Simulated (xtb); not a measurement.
The aim was a calculation of thionyl fluoride (F2OS), singlet, geometry from GFN2-xTB with GFN2-xTB with ALPB(water) (xtb).

The xtb input:
```
$ xtb mol.xyz --gfn 2 --chrg 0 --uhf 0 --alpb water --json

# file mol.xyz
5

O     1.36431422   -0.14953623   -0.37776966
S     0.20253837   -0.00630885    0.40783444
S     0.20253837   -0.00630885    0.40783444
F    -0.66691673    1.26541662   -0.23549748
F    -0.90587522   -1.12127979   -0.15374626
```

It wrote (shortened):

```
   ID    Z sym.   atoms
    1    8 O      1
    2   16 S      2, 3
    3    9 F      4, 5

           -------------------------------------------------
          |                Calculation Setup                |
           -------------------------------------------------

########################################################################
[ERROR] Program stopped due to fatal error
-3- Some atoms in the start geometry are *very* close
-2- XTB REFUSES TO CONTINUE WITH THIS CALCULATION!
-1- Found *very* short distance of  0.000E+00 for S2-S3
########################################################################
```

Diagnose this run.

The line of atom 2 was pasted twice. The program stops before any SCF cycle: `-1- Found *very* short distance of  0.000E+00 for S2-S3`. Mend: delete the second copy.
```diff
 # file mol.xyz
-5
+4
-S     0.20253837   -0.00630885    0.40783444
```
The mended run converges to -16.83956 Eh.
